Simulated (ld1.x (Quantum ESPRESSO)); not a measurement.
How hard is this curium (Cm) TM semilocal potential?

Cm, norm-conserving Troullier–Martins (semilocal form), made with ld1.x (Quantum ESPRESSO) 7.5 (LDA (PZ), scalar-relativistic). Core [Xe] 4f14 5d10, reference 5f7 6s2 6p6 6d1.5 7s1.5 7p0. Waves: 6s (bound): rc 1.55 bohr; 6d (bound): rc 2.90 bohr; 5f (bound): rc 1.25 bohr; 6p (bound): rc 2.70 bohr. Local part: the p channel. Core correction: Bessel-smoothed model core inside 1.10 bohr.

Occupied shells without a wave of their own: 7s. They enter only through the test configuration that unscreens the potential, and ld1.x also counts them in the model core charge.

The pseudo-atom Hamiltonian at the reference potential is diagonalised in spherical Bessel functions j_l(qr) that vanish at 20 bohr, with q² up to the cutoff. All-electron valence levels (Ry): 6s -4.1053, 7s -0.3365, 6d -0.1452, 5f -0.4791, 6p -1.8898, 7p -0.0846.

Problem. How do the lowest levels (Ry) of each channel move with the cutoff, and are there ghosts?

Solution.

```json
{"cutoff (Ry)": "8", "s #1": "-3.3675", "s #2": "-0.2584", "s #3": "0.0080", "d #1": "-0.1340", "d #2": "0.0527", "f #1": "0.0973", "p #1": "-1.8595", "p #2": "-0.0853", "Σ f·Δε (mRy)": "5837.7"}
{"cutoff (Ry)": "15", "s #1": "-3.8475", "s #2": "-0.3061", "s #3": "0.0010", "d #1": "-0.1451", "d #2": "0.0517", "f #1": "0.0972", "p #1": "-1.8888", "p #2": "-0.0928", "Σ f·Δε (mRy)": "4613.1"}
{"cutoff (Ry)": "30", "s #1": "-4.0565", "s #2": "-0.3398", "s #3": "-0.0037", "d #1": "-0.1452", "d #2": "0.0517", "f #1": "0.0971", "p #1": "-1.8897", "p #2": "-0.0929", "Σ f·Δε (mRy)": "4138.2"}
{"cutoff (Ry)": "45", "s #1": "-4.0833", "s #2": "-0.3416", "s #3": "-0.0039", "d #1": "-0.1452", "d #2": "0.0517", "f #1": "0.0965", "p #1": "-1.8898", "p #2": "-0.0929", "Σ f·Δε (mRy)": "4078.0"}
{"cutoff (Ry)": "70", "s #1": "-4.1032", "s #2": "-0.3443", "s #3": "-0.0043", "d #1": "-0.1452", "d #2": "0.0517", "f #1": "-0.1873", "p #1": "-1.8898", "p #2": "-0.0929", "Σ f·Δε (mRy)": "2047.3"}
{"cutoff (Ry)": "100", "s #1": "-4.1048", "s #2": "-0.3444", "s #3": "-0.0043", "d #1": "-0.1452", "d #2": "0.0517", "f #1": "-0.4322", "p #1": "-1.8898", "p #2": "-0.0929", "Σ f·Δε (mRy)": "329.9"}
{"cutoff (Ry)": "160", "s #1": "-4.1053", "s #2": "-0.3444", "s #3": "-0.0043", "d #1": "-0.1452", "d #2": "0.0517", "f #1": "-0.4789", "p #1": "-1.8898", "p #2": "-0.0929", "Σ f·Δε (mRy)": "1.3"}
{"cutoff (Ry)": "230", "s #1": "-4.1053", "s #2": "-0.3445", "s #3": "-0.0043", "d #1": "-0.1452", "d #2": "0.0517", "f #1": "-0.4791", "p #1": "-1.8898", "p #2": "-0.0929", "Σ f·Δε (mRy)": "0.2"}
{"cutoff (Ry)": "400", "s #1": "-4.1053", "s #2": "-0.3445", "s #3": "-0.0043", "d #1": "-0.1452", "d #2": "0.0517", "f #1": "-0.4791", "p #1": "-1.8898", "p #2": "-0.0929", "Σ f·Δε (mRy)": "0.0"}
```

Result: no extra level below or beside the all-electron valence levels (s, d, f, p tested); the semilocal form is local in each channel, so this says nothing of the separable form that plane-wave codes build from it; 10 mRy is reached at 160 Ry and 1 mRy at 180 Ry.

ld1.x takes every shell without a wave as core, so the model core holds the 7s electrons as well and exchange and correlation see them twice. This cancels in the reference configuration, but the file is broken for other ones, and its errors say nothing about a proper core correction. 2 of 9 tests not solved or not reliable.

Timing: the run behind this took 3.6 s on one thread (processor not recorded).
